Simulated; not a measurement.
Values are calculated unless marked as measured or tabulated.
Task: Ionisation of neutral lawrencium, [Rn] 5f14 7s2 7p1, to Lr+, [Rn] 5f14 7s2, under several functionals. Scalar-relativistic Kohn-Sham, spin-polarised, spherical densities, finite nucleus; open shells are filled with parallel spins first (spin-orbit coupling, left out, can overturn this in heavy ions); a radial shooting solver on a logarithmic mesh with Libxc functionals. The NIST Atomic Spectra Database gives 4.96 eV (measured). Rank these functionals by the error of their Delta-SCF ionisation energy: TASK exchange with Perdew-Wang LDA correlation; PW91; exchange-only r2SCAN; PBEsol; r2SCAN; Wu-Cohen GGA.

Result: From best to worst: PW91 4.039 eV (-0.921); PBEsol 4.012 eV (-0.948); r2SCAN 4.003 eV (-0.957); Wu-Cohen GGA 3.999 eV (-0.961); TASK exchange with Perdew-Wang LDA correlation 3.791 eV (-1.169); exchange-only r2SCAN 3.441 eV (-1.519). Open shells are spherical and high-spin; term and fine-structure splittings are not resolved. Spin-orbit splitting is averaged out at the scalar-relativistic level.

Cost: 12 timed runs behind this took 0.43 to 0.49 s of wall time each (median 0.48 s), on one thread (processor not recorded).
